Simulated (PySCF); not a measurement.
C3H8OZn. Atoms are numbered in the order given.

```xyz
13

Zn    -0.0898     0.5133     0.4862
C     -0.2572    -0.6684    -1.0716
C     -0.5489    -2.1150    -0.6530
C      0.9698    -0.5818    -1.9878
H     -1.1322    -0.2895    -1.6314
H     -0.6828    -2.7650    -1.5390
H      0.2789    -2.5477    -0.0655
H     -1.4638    -2.2013    -0.0442
H      1.1564     0.4436    -2.3466
H      0.8441    -1.2233    -2.8812
H      1.8872    -0.9239    -1.4790
O      0.1448     1.4957     1.9620
H     -0.3348     2.3336     1.9782
```
Charge 0, spin multiplicity 1.

The structure is a stationary point at B3LYP-D3(BJ)/def2-SVP. The structure was generated by enumeration; whether it is a known compound was not checked. The values are those of a single conformer.

Method: r2SCAN/def2-TZVP run with PySCF.

ESP charges are fitted to the potential on shells at 1.4 to 2.0 van der Waals radii. Atomic charges (e):

```json
[
 {"atom": "Zn1", "meta-Löwdin": "1.09", "Löwdin": "0.46", "IAO": "1.22", "Mulliken": "0.38", "ESP fit": "0.52"},
 {"atom": "C2", "meta-Löwdin": "-0.46", "Löwdin": "-0.47", "IAO": "-0.56", "Mulliken": "0.00", "ESP fit": "0.08"},
 {"atom": "C3", "meta-Löwdin": "-0.34", "Löwdin": "-0.31", "IAO": "-0.42", "Mulliken": "-0.37", "ESP fit": "-0.07"},
 {"atom": "C4", "meta-Löwdin": "-0.34", "Löwdin": "-0.31", "IAO": "-0.42", "Mulliken": "-0.37", "ESP fit": "-0.16"},
 {"atom": "H5", "meta-Löwdin": "0.10", "Löwdin": "0.15", "IAO": "0.13", "Mulliken": "0.07", "ESP fit": "-0.07"},
 {"atom": "H6", "meta-Löwdin": "0.10", "Löwdin": "0.12", "IAO": "0.13", "Mulliken": "0.10", "ESP fit": "0.02"},
 {"atom": "H7", "meta-Löwdin": "0.11", "Löwdin": "0.12", "IAO": "0.13", "Mulliken": "0.11", "ESP fit": "0.02"},
 {"atom": "H8", "meta-Löwdin": "0.11", "Löwdin": "0.12", "IAO": "0.14", "Mulliken": "0.11", "ESP fit": "-0.01"},
 {"atom": "H9", "meta-Löwdin": "0.11", "Löwdin": "0.12", "IAO": "0.14", "Mulliken": "0.11", "ESP fit": "0.01"},
 {"atom": "H10", "meta-Löwdin": "0.10", "Löwdin": "0.12", "IAO": "0.13", "Mulliken": "0.10", "ESP fit": "0.05"},
 {"atom": "H11", "meta-Löwdin": "0.11", "Löwdin": "0.12", "IAO": "0.13", "Mulliken": "0.11", "ESP fit": "0.03"},
 {"atom": "O12", "meta-Löwdin": "-1.01", "Löwdin": "-0.39", "IAO": "-1.10", "Mulliken": "-0.64", "ESP fit": "-0.73"},
 {"atom": "H13", "meta-Löwdin": "0.33", "Löwdin": "0.16", "IAO": "0.35", "Mulliken": "0.31", "ESP fit": "0.33"}
]
```
